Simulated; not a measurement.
Task: These are the eigenvalues of the occupied orbitals of an atom or ion with whole-number occupations (eV). Calculated with a radial shooting solver on a logarithmic mesh with Libxc functionals: scalar-relativistic Kohn-Sham, r2SCAN, spin-polarised, spherical densities, finite nucleus; meta-GGA in the generalised Kohn-Sham scheme; Fermi nuclear charge, rms radius of each element as measured or else 0.836 A^(1/3) + 0.57 fm.

| orbital | eigenvalue |
|---|---|
| 1s down | -107113.1 |
| 1s up | -107113.1 |
| 2s up | -19809.02 |
| 2s down | -19809.01 |
| 2p up | -16640.30 |
| 2p down | -16640.29 |
| 3s up | -4953.246 |
| 3s down | -4953.201 |
| 3p up | -4062.390 |
| 3p down | -4062.343 |
| 3d up | -3246.059 |
| 3d down | -3246.018 |
| 4s up | -1238.437 |
| 4s down | -1238.405 |
| 4p up | -945.9290 |
| 4p down | -945.9045 |
| 4d up | -635.8603 |
| 4d down | -635.8311 |
| 4f up | -302.8452 |
| 4f down | -302.7952 |
| 5s up | -265.9714 |
| 5s down | -265.7981 |
| 5p up | -177.9383 |
| 5p down | -177.7022 |
| 5d up | -81.1116 |
| 5d down | -80.7849 |
| 6s up | -41.6922 |
| 6s down | -41.1960 |
| 6p up | -21.3897 |
| 6p down | -20.6975 |
| 6d up | -3.2942 |
| 7p up | -2.2558 |
| 5f up | -0.1091 |

Which element is it, and in what charge state? The configuration may be excited. Open shells, if any, are filled with parallel spins first.

Result: Z = 89, actinium, charge 0: Ac in [Rn] 5f1 6d1 7p1. The list shows which subshells hold electrons but not how many an open one holds; the 1s level, -3936.3 hartree, gives Z - s = 88.7 by -(Z - s)^2/2, which with screening and relativity narrows Z to a few neighbours, and the depths of the outer levels then fix element, charge and occupations together.

The calculation behind this took 0.88 s (wall time) on one thread (processor not recorded).
